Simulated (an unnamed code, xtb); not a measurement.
## C6H8S: which of two isomers lies lower

Structure I is `C=C=C(C)C(C)=S`, a singlet and structure II is `C=C(C)C(C)=C=S`, a singlet. Both are isolated molecules in the gas phase, relaxed with PBE0-D3(BJ)/def2-SVP; the shapes shown needn't be the lowest conformers.

I (Å):

```xyz
15

C    -2.8988   -0.3210    0.5696
C    -1.7652    0.3217    0.5200
C    -0.6170    0.9833    0.4759
C    -0.4682    2.3144    1.1589
C     0.5236    0.3994   -0.2538
C     0.3212   -0.9306   -0.9167
S     1.9592    1.1825   -0.3326
H    -3.6728   -0.1693   -0.1918
H    -3.1137   -1.0346    1.3735
H     0.3421    2.2703    1.9019
H    -1.4026    2.6096    1.6535
H    -0.1806    3.0850    0.4281
H    -0.5006   -0.8767   -1.6486
H     1.2404   -1.2468   -1.4225
H     0.0304   -1.6915   -0.1748
```

II (Å):

```yaml
atoms:
  - { symbol: C, position_ang: [-0.6662, -0.5122, -0.4459] }
  - { symbol: C, position_ang: [-0.6528, 0.5996, 0.3115] }
  - { symbol: C, position_ang: [-1.4175, 0.6844, 1.6004] }
  - { symbol: C, position_ang: [0.1167, 1.7861, -0.0940] }
  - { symbol: C, position_ang: [0.9176, 1.7912, -1.3720] }
  - { symbol: C, position_ang: [0.1237, 2.8795, 0.6551] }
  - { symbol: S, position_ang: [0.1507, 4.1802, 1.5155] }
  - { symbol: H, position_ang: [-0.1163, -0.5907, -1.3853] }
  - { symbol: H, position_ang: [-1.2416, -1.3870, -0.1340] }
  - { symbol: H, position_ang: [-0.7433, 0.8897, 2.4477] }
  - { symbol: H, position_ang: [-2.1521, 1.5053, 1.5717] }
  - { symbol: H, position_ang: [-1.9542, -0.2512, 1.8059] }
  - { symbol: H, position_ang: [1.4309, 2.7495, -1.5238] }
  - { symbol: H, position_ang: [1.6770, 0.9932, -1.3513] }
  - { symbol: H, position_ang: [0.2596, 1.6122, -2.2374] }
```

Energies in hartree; the thermal terms are from GFN2-xTB frequencies at re-optimised GFN2-xTB minima (ideal gas, soft modes damped towards free rotors, one conformer each, 298.15 K, 1 atm) and include the zero-point energy:

```
                              I           II
E, CCSD(T)/def2-SVP  −630.069994  −630.082461
    E, MP2/def2-SVP  −629.962294  −629.976688
  E, MP2/def2-TZVPP  −630.567503  −630.582601
  zero-point energy     0.116555     0.118123
       H(298 K) − E     0.126488     0.127777
       G(298 K) − E     0.082617     0.084541
```

Q: Correct the CCSD(T) difference for the basis set by the MP2 change, then work out ΔE, ΔE₀, ΔH and ΔG for I → II in kcal/mol (1 Eh = 627.51 kcal/mol) and the equilibrium ratio [II]/[I].

A: 1. Differences II − I: CCSD(T) −0.012467, MP2 in the small set −0.014394, MP2 in the large set −0.015098 Eh.
2. ΔE = −0.012467 + (−0.015098 − (−0.014394)) = −0.013171 Eh = −8.26 kcal/mol.
3. ΔE₀ = ΔE + ΔZPE = −0.013171 + (+0.001568) Eh = −7.28 kcal/mol.
4. ΔH = ΔE + (+0.001289) Eh = −7.46 kcal/mol.
5. ΔG = ΔE + (+0.001924) Eh = −7.06 kcal/mol, so ΔS = (ΔH − ΔG)/T = −5.6 J/(mol K).
6. kT = 0.9442 mEh, so K = [II]/[I] = exp(−ΔG/kT) = exp(+11.91) ≈ 1.5 × 10^5.

Structure II is favoured at this temperature. An error of 1 kcal/mol in ΔG would change K by a factor of 5.4. Mirror images and further conformers aren't counted.

As drawn, both hold the same kinds of bond in the same numbers.

Other levels gave ΔE = −4.7 (GFN2-xTB); −16.3 (HF/STO-3G, GFN2-xTB geometries); −7.8 (r2SCAN-D4/def2-SVP, GFN2-xTB geometries); −6.9 (PBE0-D3(BJ)/def2-SVP); −6.2 (HF/def2-SVP); −9.0 (MP2/def2-SVP); −7.8 (CCSD(T)/def2-SVP) kcal/mol. The correlated steps freeze 11 core orbitals. Programs: unnamed code, xtb 6.7.1.

Wall-clock times with 15 atoms in the input: unnamed code (10 runs), 0.2 to 28 s each. They ran on 4 threads of Arm Neoverse V1. Each time covers all that its run computed. The hosts were shared, and the unnamed code was a development build.
